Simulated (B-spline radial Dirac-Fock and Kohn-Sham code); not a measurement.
## Two-hole binding energies of Bh²⁺

System: the Bh²⁺ ion, configuration [Rn] 5f14 6d4 7s1 (predicted ground configuration).

Method: relaxed Dirac-Fock hole states (ΔSCF) with Breit and QED corrections and a finite nucleus. Computed with a radial B-spline solver. U is the two-hole binding energy less the two single-hole energies, the effective repulsion of the holes after relaxation. Each two-hole energy is an average over J within one jj subconfiguration.

```
          holes  E(a) (eV)  E(b) (eV)  E(ab) (eV)  U (eV)
           2s⁻²    33804.3    33804.3     68041.2   432.5
   2s⁻¹ 2p1/2⁻¹    33804.3    32759.1     66989.5   426.0
   2s⁻¹ 3d3/2⁻¹    33804.3     5819.8     39797.2   173.1
2p1/2⁻¹ 3p3/2⁻¹    32759.1     6554.8     39475.4   161.5
   2s⁻¹ 3d5/2⁻¹    33804.3     5462.9     39427.0   159.7
   2p3/2⁻¹ 3s⁻¹    24476.5     9034.3     33676.1   165.3
        3p1/2⁻²     8550.3     8550.3     17240.5   139.9
        3p3/2⁻²     6554.8     6554.8     13213.4   103.7
        3d5/2⁻²     5462.9     5462.9     11045.8   119.9
        4d5/2⁻²     1321.0     1321.0      2685.4    43.4
        4f5/2⁻²      851.9      851.9           ?       ?
4f5/2⁻¹ 4f7/2⁻¹      851.9      825.2      1725.5    48.3
        5p1/2⁻²      557.6      557.6      1143.2    28.0
5d3/2⁻¹ 5d5/2⁻¹      258.2      235.9       516.7    22.6
```

Question: Give the missing two-hole energy and U.

Answer: E(ab) = 1751.1 eV and U = 47.3 eV.

Run: 84 s of CPU time on 1 thread of Intel(R) Xeon(R) Platinum 8375C CPU @ 2.90GHz (shared host), peak memory 0.70 GiB.
